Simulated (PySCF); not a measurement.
Compound: C7H11NSi2.
Bonds: C1–C2 (aromatic), C2–C3 (aromatic), C3–C4 (aromatic), C4–Si5, Si5–C6, C6–Si7, Si7–C8, C4–N9 (aromatic), N9–C10 (aromatic), C1–C10 (aromatic), Si5–C8. Hydrogens: H11 on C1; H12 on C2; H13 on C3; H14 on Si5; H15, H16 on C6; H17, H18 on Si7; H19, H20 on C8; H21 on C10.

NICS is the negative of the GIAO shielding at a point without a nucleus: at the ring centre (0) and 1 Å above and below it (1); zz is the component along the ring normal. Level: GIAO PBE0/pcSseg-1 (PySCF, non-relativistic, gas phase) on the PBE0-D3(BJ)/def2-SVP geometry, one conformer.

Ring bond lengths (Å), with Mayer bond orders in brackets: C1–C2 1.391 (1.43), C2–C3 1.394 (1.43), C3–C4 1.400 (1.37), C4–N9 1.344 (1.37), N9–C10 1.327 (1.51), C10–C1 1.397 (1.38); Si5–C6 1.904 (0.90), C6–Si7 1.906 (0.91), Si7–C8 1.902 (0.92), C8–Si5 1.899 (0.92).

**Question.** What do the NICS probes read (ppm)?

**Answer.** 
```csv
ring,type,NICS(0),"NICS(1), two faces","NICS(1)zz, two faces",rms pucker (Å),"centre to ring atoms, mean (Å)"
C1–C2–C3–C4–N9–C10,6-membered ring with N; formal bonds all aromatic,-6.5,-11.0 / -11.0,-27.6 / -28.0,0.00,1.38
Si5–C6–Si7–C8,4-membered ring with 2 Si; formal bonds all single,-1.9,-1.9 / -1.5,3.8 / 2.4,0.13,1.34
```

**Question.** What can be read from them?

**Answer.** 
- C1–C2–C3–C4–N9–C10: mean NICS(1)zz -27.8 ppm, shielded, aromatic by this magnetic criterion (flat ring, no four-coordinate atom).
- Si5–C6–Si7–C8: mean NICS(1)zz 3.1 ppm, deshielded. Si5, C6, Si7, C8 have four or more neighbours, so the value isn't read as a sign of a π ring current.

**Question.** What does the geometric index give? HOMA = 1 − mean of α(R − Ropt)² over the ring bonds, with Krygowski's 1993 parameters (CC: Ropt 1.388 Å, α 257.7 Å⁻²; CN: Ropt 1.334 Å, α 93.52 Å⁻²).

**Answer.** 
- C1–C2–C3–C4–N9–C10: HOMA 0.99; the largest term is that of C3–C4, α(R − Ropt)² = 0.04. The geometric and the magnetic index point the same way.

**Question.** List the ring angles and the Hirshfeld charges of the ring atoms.

**Answer.** 
- C1–C2–C3–C4–N9–C10: C1 118.3° (-0.049 e), C2 118.6° (-0.030 e), C3 119.2° (-0.050 e), C4 121.8° (-0.032 e), N9 118.8° (-0.153 e), C10 123.4° (+0.018 e); sum 720.0° against 720° for a flat convex ring.
- Si5–C6–Si7–C8: Si5 90.9° (+0.348 e), C6 86.9° (-0.258 e), Si7 90.7° (+0.327 e), C8 87.1° (-0.254 e); sum 355.7° against 360° for a flat convex ring.

**Question.** What are the shieldings of the ring atoms and their hydrogens in the same run (means over atoms taken as equivalent)?

**Answer.** 
```json
{"atoms": "C1", "environment": "aromatic CH carbon", "σ isotropic (ppm)": "56.7", "principal values of the symmetric part, first atom (ppm)": "-56.1, 51.1, 175.2"}
{"atoms": "C2", "environment": "aromatic CH carbon", "σ isotropic (ppm)": "45.0", "principal values of the symmetric part, first atom (ppm)": "-71.6, 27.0, 179.4"}
{"atoms": "C3", "environment": "aromatic CH carbon", "σ isotropic (ppm)": "49.5", "principal values of the symmetric part, first atom (ppm)": "-74.4, 46.3, 176.5"}
{"atoms": "C4", "environment": "substituted aromatic carbon", "σ isotropic (ppm)": "13.4", "principal values of the symmetric part, first atom (ppm)": "-87.3, -27.6, 155.2"}
{"atoms": "Si5", "environment": "SiH silicon", "σ isotropic (ppm)": "369.1", "principal values of the symmetric part, first atom (ppm)": "335.0, 367.8, 404.4"}
{"atoms": "C6 (×2)", "environment": "sp3 carbon bound to silicon", "σ isotropic (ppm)": "188.9", "principal values of the symmetric part, first atom (ppm)": "178.6, 191.2, 200.9"}
{"atoms": "Si7", "environment": "SiH2 silicon", "σ isotropic (ppm)": "384.0", "principal values of the symmetric part, first atom (ppm)": "348.9, 373.9, 429.2"}
{"atoms": "N9", "environment": "pyridine-type nitrogen", "σ isotropic (ppm)": "-118.5", "principal values of the symmetric part, first atom (ppm)": "-461.9, -198.7, 305.2"}
{"atoms": "C10", "environment": "aromatic CH next to a ring nitrogen", "σ isotropic (ppm)": "28.2", "principal values of the symmetric part, first atom (ppm)": "-86.7, 26.4, 144.9"}
{"atoms": "H11", "environment": "aromatic hydrogen", "σ isotropic (ppm)": "24.10", "principal values of the symmetric part, first atom (ppm)": "21.3, 23.8, 27.2"}
{"atoms": "H12", "environment": "aromatic hydrogen", "σ isotropic (ppm)": "23.57", "principal values of the symmetric part, first atom (ppm)": "20.2, 23.6, 26.9"}
{"atoms": "H13", "environment": "aromatic hydrogen", "σ isotropic (ppm)": "23.52", "principal values of the symmetric part, first atom (ppm)": "19.7, 20.8, 30.1"}
{"atoms": "H14", "environment": "Si–H hydrogen", "σ isotropic (ppm)": "25.64", "principal values of the symmetric part, first atom (ppm)": "22.4, 23.5, 31.0"}
{"atoms": "H15 (×2)", "environment": "methylene hydrogen", "σ isotropic (ppm)": "30.54", "principal values of the symmetric part, first atom (ppm)": "26.5, 27.7, 37.5"}
```

The list is cut; further classes of hydrogen are left out.

**Question.** How do the values depend on the level or the medium?

**Answer.** 
| level | NICS(0), C1–C2–C3–C4–N9–C10 | mean NICS(1)zz, C1–C2–C3–C4–N9–C10 | NICS(0), Si5–C6–Si7–C8 | mean NICS(1)zz, Si5–C6–Si7–C8 |
| --- | --- | --- | --- | --- |
| PBE0/pcSseg-1, gas | -6.5 | -27.8 | -1.9 | 3.1 |
| mPW1PW91/pcSseg-1, gas | -6.6 | -27.8 | -1.9 | 3.0 |
| PBE0/pcSseg-1, IEF-PCM acetone | -6.3 | -27.8 | -1.9 | 3.2 |
| PBE0/pcSseg-1, IEF-PCM chloroform | -6.4 | -27.8 | -1.9 | 3.2 |

The geometry is the same throughout; the continuum's cavity takes Bondi-type radii × 1.2.

The run took 57 s wall on Arm Neoverse V2, one thread, shared host, and the process peaked at 1.2 GiB of memory. This is the whole shielding run at PBE0/pcSseg-1, SCF included.

Conformer computed: `[cH:1]1[cH:2][cH:3][c:4]([SiH:5]2[CH2:6][SiH2:7][CH2:8]2)[n:9][cH:10]1`: C3–C4–Si5–C6 -13°.
